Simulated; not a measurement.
Consider the ligand exchange at the Si–C bond: `F[SiH2][CH2][AlH2]` + `O[SiH2]F` → `F[SiH2]O[SiH2]F` + `[CH3][AlH2]`.

Calculated with an electronic-structure code (gas phase, PBE0-D4/def2-TZVP geometries, no zero-point term in ΔE). CCSD(T)/CBS adds triple-zeta CCSD(T) − MP2 to the extrapolated MP2 energy (def2 sets, frozen cores). This one scheme is used for every species. Functionals use def2-TZVPP. One conformer a species, not always the lowest.

`F[SiH2][CH2][AlH2]`:

Cartesian coordinates in Å:
```
F 0.887 2.596 -0.559
Si 0.238 1.397 0.288
C 0.232 -0.173 -0.674
Al -0.530 -1.741 0.208
H 1.045 1.262 1.528
H -1.143 1.817 0.637
H -0.332 0.002 -1.598
H 1.271 -0.407 -0.937
H -2.070 -2.072 0.028
H 0.403 -2.682 1.080
```

`O[SiH2]F`:

```xyz
6

O    -0.270   -0.679   -1.042
Si    0.196    0.287    0.185
F     0.810   -0.569    1.384
H    -1.047   -1.229   -0.933
H     1.259    1.157   -0.352
H    -0.949    1.032    0.759
```

`F[SiH2]O[SiH2]F`:

Cartesian coordinates in Å:
```
F 0.613 0.303 2.291
Si 0.221 1.182 1.022
O 0.221 0.241 -0.299
Si -0.157 -1.112 -1.109
F -1.687 -1.469 -0.847
H -1.131 1.729 1.257
H 1.254 2.223 0.854
H 0.008 -0.854 -2.552
H 0.657 -2.243 -0.617
```

`[CH3][AlH2]`:

Z-matrix (Å, degrees):
```
C
Al 1 1.950
H 1 1.093 2 112.5
H 1 1.093 2 112.6 3 123.1
H 1 1.097 2 109.5 3 -118.4
H 2 1.590 1 120.6 3 29.8
H 2 1.590 1 120.6 3 -151.5
```

| level | ΔE (kJ/mol) |
| --- | --- |
| revPBE-D4 | -91.5 |
| BLYP-D4 | -106.8 |
| r2SCAN-D4 | -103.3 |
| ωB97M-V | -103.9 |
| B2PLYP | -110.3 |
| LC-ωPBE | -99.6 |
| MP2/def2-SVP | -103.3 |
| HF/def2-QZVPP | -130.9 |

(1) What does CCSD(T)/CBS give? (Best estimate.)

Largest T1 diagnostic among the species: 0.012.

## Answers

(1) The program gave: -105.5 kJ/mol. The listed levels differ from it by 14.0, -1.3, 2.2, 1.6, -4.8, 5.9, 2.2, -25.4 kJ/mol.

From PBE to PBE0 (25 % exact exchange), in def2-TZVPP and without D4, ΔE moves by −5.1 kJ/mol. Leaving LDA and LC-ωPBE aside and taking each functional with its dispersion term where it has one, the values, not all of them listed here, spread over 25.7 kJ/mol, from BHLYP-D4 to revPBE-D4. In def2-TZVPP, CCSD(T) changes the Hartree–Fock value by +22.9 kJ/mol (the triples alone add +3.5 kJ/mol) and MP2 changes it by +23.0 kJ/mol.

CCSD(T)/CBS has its own doubt, a few kJ/mol and more with outer-core shells, so smaller differences from it don't rank the levels.

Wall-clock times of runs on species here (6 to 10 atoms): BLYP-D4/def2-TZVPP single point (4 runs), 1.2 to 3.2 s each on 2 to 4 threads; PBE-D4/def2-TZVPP single point (4 runs), 1.3 to 3.8 s each on 2 to 4 threads; LC-wPBE/def2-TZVPP single point, 3.9 s on 2 threads; B97M-V/def2-TZVPP single point (4 runs), 4.2 to 13 s each on 2 to 4 threads; PBE0-D4/def2-TZVP relaxation (4 runs), 4.3 to 46 s each on 2 to 4 threads; CCSD(T)/def2-QZVPP single point, 6.2 min on 2 threads. The processor was Arm Neoverse V1 (where recorded). Some hosts were shared, and the program was a development build.
